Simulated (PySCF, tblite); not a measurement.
Isomers of C5H13OPSi. Computed values, GFN2-xTB/tblite, gas phase, harmonic and unscaled. The method is semi-empirical: single wavenumbers can be off by several per cent or more. Modes of hydrogen on phosphorus and silicon can be 10 to 20 % off. One conformer each.

Electronic energies: PBE0/pcSseg-1 single points on the GFN2-xTB geometries (PySCF, gas phase).

| SMILES | electronic energy, lowest = 0 (kJ/mol) |
| --- | --- |
| CO[SiH]1CCPCC1 | 0.0 |
| COCP([SiH3])C1CC1 | 241.9 |
| C=CC[P@@](C)(=O)C[SiH3] | 91.8 |
| C[SiH2]P1CCOCC1 | 91.0 |
| [SiH3]CP1CCOCC1 | 134.2 |

Task: How do GFN2-xTB zero-point energies change the relative energies?

Result: 
```json
{"SMILES": "CO[SiH]1CCPCC1", "ZPE (kJ/mol)": "445.1", "of it from modes above 1550 cm⁻¹": "220.9", "electronic (kJ/mol)": "0.0", "with ZPE, lowest = 0 (kJ/mol)": "0.0", "lowest mode (cm⁻¹)": "47", "rings": "1"}
{"SMILES": "C[SiH2]P1CCOCC1", "ZPE (kJ/mol)": "441.9", "of it from modes above 1550 cm⁻¹": "220.9", "electronic (kJ/mol)": "91.0", "with ZPE, lowest = 0 (kJ/mol)": "87.8", "lowest mode (cm⁻¹)": "31", "rings": "1"}
{"SMILES": "C=CC[P@@](C)(=O)C[SiH3]", "ZPE (kJ/mol)": "423.4", "of it from modes above 1550 cm⁻¹": "231.4", "electronic (kJ/mol)": "91.8", "with ZPE, lowest = 0 (kJ/mol)": "70.1", "lowest mode (cm⁻¹)": "47", "rings": "0"}
{"SMILES": "[SiH3]CP1CCOCC1", "ZPE (kJ/mol)": "435.1", "of it from modes above 1550 cm⁻¹": "215.7", "electronic (kJ/mol)": "134.2", "with ZPE, lowest = 0 (kJ/mol)": "124.1", "lowest mode (cm⁻¹)": "45", "rings": "1"}
{"SMILES": "COCP([SiH3])C1CC1", "ZPE (kJ/mol)": "431.1", "of it from modes above 1550 cm⁻¹": "219.0", "electronic (kJ/mol)": "241.9", "with ZPE, lowest = 0 (kJ/mol)": "227.9", "lowest mode (cm⁻¹)": "42", "rings": "1"}
```

The zero-point energies span 21.7 kJ/mol, from `C=CC[P@@](C)(=O)C[SiH3]` to `CO[SiH]1CCPCC1`. The lowest isomer stays, but the order above it changes.

Task: And how do the electronic energies of GFN2-xTB itself compare?

Result: `CO[SiH]1CCPCC1` 0.0; `C[SiH2]P1CCOCC1` 97.3; `C=CC[P@@](C)(=O)C[SiH3]` 15.3; `[SiH3]CP1CCOCC1` 98.1; `COCP([SiH3])C1CC1` 168.0 kJ/mol, lowest = 0. Against the energies above, taken from the same isomer `CO[SiH]1CCPCC1`, the largest difference is 76.5 kJ/mol.

Task: What do entropy and thermal enthalpy add at 298.15 K and 1 bar (rigid rotor, harmonic oscillator, one conformer each)?

Result: 
```json
{"SMILES": "CO[SiH]1CCPCC1", "point group": "C1", "symmetry number": "1", "S (J/(mol K))": "425.4", "H − H(0) (kJ/mol)": "30.52", "ZPE + H − H(0) − TS (kJ/mol)": "348.8"}
{"SMILES": "C[SiH2]P1CCOCC1", "point group": "C1", "symmetry number": "1", "S (J/(mol K))": "427.9", "H − H(0) (kJ/mol)": "30.75", "ZPE + H − H(0) − TS (kJ/mol)": "345.1"}
{"SMILES": "C=CC[P@@](C)(=O)C[SiH3]", "point group": "C1", "symmetry number": "1", "S (J/(mol K))": "456.6", "H − H(0) (kJ/mol)": "34.71", "ZPE + H − H(0) − TS (kJ/mol)": "322.0"}
{"SMILES": "[SiH3]CP1CCOCC1", "point group": "C1", "symmetry number": "1", "S (J/(mol K))": "416.9", "H − H(0) (kJ/mol)": "29.67", "ZPE + H − H(0) − TS (kJ/mol)": "340.4"}
{"SMILES": "COCP([SiH3])C1CC1", "point group": "C1", "symmetry number": "1", "S (J/(mol K))": "448.0", "H − H(0) (kJ/mol)": "33.33", "ZPE + H − H(0) − TS (kJ/mol)": "330.9"}
```

Wall-clock times with 21 atoms in the input: PBE0/pcSseg-1 NMR shielding in PySCF (5 runs), 40 to 64 s each. They ran on one thread of Arm Neoverse N1 or Arm Neoverse V1. The hosts were shared with other jobs.
